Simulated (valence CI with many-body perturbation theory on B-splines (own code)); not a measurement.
**Questions on Fr XXXVII**

Computed by configuration interaction combined with many-body perturbation theory (CI+MBPT): five valence electrons over a frozen Dirac-Fock core [Kr] 4d10, radial functions for each j: 7 s, 7 p, 7 d, 7 f, 4 g, 2 h, with the one-electron correlation potential Σ1, the two-electron term Σ2, the three-electron term Σ3, Breit, model QED; selected CI, second order for the rest, scaled by the run's own slope (own B-spline code, finite nucleus).

The last digits are not significant, and no measured levels were compared; by estimate large intervals hold to a few tenths of a per cent, small ones and those within an open d or f shell to about a per cent. Among the levels kept, up to 960 cm⁻¹ of a level comes from second order outside the variational space, and about a tenth of that is noise between levels of different J, which matters for small intervals. Only levels of the ground parity were solved; by the run's estimate the other parity begins above the list, which can be wrong where configurations are misplaced.

Levels are named by their leading jj configuration (3d3/2^4 stands for four electrons in 3d with j = 3/2), which in mixed levels can hold well under half, so a name can repeat and another be missing.

Rates and lifetimes use the calculated energies. Strong lines usually hold to 10 to 20 %, long lifetimes can be off by a factor of two.

**Question.** What is the ground level?

**Answer.** (4f5/2^5) J=5/2, composition 36 % 4f⁵ ⁴G° + 31 % 4f⁵ ⁶H° + 14 % 4f⁵ ²F°, g = 0.633.

**Question.** What is the ionisation energy?

**Answer.** 1516 eV; NIST lists 1530 ± 80 eV (theoretical).

**Question.** Name the longest-lived excited levels whose lifetime is computed, and their main decay.

**Answer.** (4f5/2^3 4f7/2^2) J=21/2 at 181900 cm⁻¹ lives 851 ms, mostly by M1 to (4f5/2^3 4f7/2^2) J=19/2. The lifetime of (4f5/2^4 4f7/2) J=15/2 is too uncertain to give, and may be longer.

**Question.** How well does LS coupling describe the low levels?

**Answer.** Among the lowest 20 levels the leading LS term, summed over configurations, holds 38 % on average. For single configurations the figures are 38 % in LS and 72 % in jj coupling. Terms mix most in the J = 5/2 level at 139210 cm⁻¹, where the leading one holds 18 %.

Timing: the calculation behind this took 6.7 min of wall time on one thread of Intel Xeon at 2.3 GHz. The host was shared with other jobs.
